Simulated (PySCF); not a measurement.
**Correlation energy of Ti²⁺ (titanium, charge +2)**

[Ar] 3d1 4p1, one real determinant (an excited configuration). Computed with PySCF 2.14 in x2c-TZVPPall, with the spin-free X2C one-electron Hamiltonian (Gaussian nucleus). Frozen: [Ne]; 10 electrons correlated.

```csv
level,correlation energy (mhartree)
CCSD,-250.72
(T),-5.08
CCSD(T),-255.80
```

Diagnostics: T1 = 0.0075, D1 = 0.0295, largest double amplitude 0.033.

The real determinant used has ⟨L²⟩ near 8 against 12 for a pure F term, so it mixes terms.

Cost of the coupled-cluster step: roughly 10 core-seconds, for 10 correlated electrons.

The reference is one real determinant that mixes LS terms of this configuration.

This basis was not built for core-valence correlation, so the inner-shell part is incomplete.
